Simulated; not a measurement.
Two isomers of C2H6BN: A = `[BH3-][N+]#CC`, B = `BN=CC`.

Calculated with an electronic-structure code (gas phase, PBE0-D4/def2-TZVP geometries, no zero-point term in ΔE). CCSD(T)/CBS adds triple-zeta CCSD(T) − MP2 to the extrapolated MP2 energy (def2 sets, frozen cores). This one scheme is used for every species. Functionals use def2-TZVPP. B3LYP here is the variant with VWN-RPA as its local correlation; programs differ in this.

Task: Which isomer does CCSD(T)/CBS put lower? Give the gap. (An estimate is asked.)

Result: the program gave: B, by 18.2 kcal/mol.

Task: Give E(B) − E(A) in kcal/mol with HF/def2-TZVPP, LDA (SPW92), B3LYP-D4, MP2/def2-TZVPP, B2PLYP, CCSD(T)/def2-TZVPP, PBE-D4. (An estimate is asked.)

Result: Computed: HF/def2-TZVPP -20.9, LDA (SPW92) -19.1, B3LYP-D4 -19.4, MP2/def2-TZVPP -14.2, B2PLYP -17.3, CCSD(T)/def2-TZVPP -17.1, PBE-D4 -18.2. None reverses the order clearly.

Task: Does the order hold for the free energy at 298.15 K (harmonic terms from PBE0-D4)? (Estimate.)

Result: the program gave: Yes: G(B) − G(A) = -16.3 kcal/mol. Modes under 60 cm⁻¹, often nearly free rotors, make the harmonic entropy too high.

Largest T1 diagnostic: 0.015.

From PBE to PBE0 (25 % exact exchange), in def2-TZVPP and without D4, E(B) − E(A) moves by −1.5 kcal/mol. Leaving LDA and LC-ωPBE aside and taking each functional with its dispersion term where it has one, the values, not all of them listed here, spread over 3.6 kcal/mol, from BHLYP-D4 to B2PLYP. LDA lies −1.2 kcal/mol from PBE without D4.

Wall-clock times of runs on species here (10 atoms): PBE0-D4/def2-TZVPP single point (2 runs), 2 to 3.4 s each; PBE0-D4/def2-TZVP vibrational analysis (2 runs), 1.7 to 3.8 min each. They ran on 2 threads of Arm Neoverse V2 (where recorded). Some hosts were shared, so the times are rough. The program was a development build.
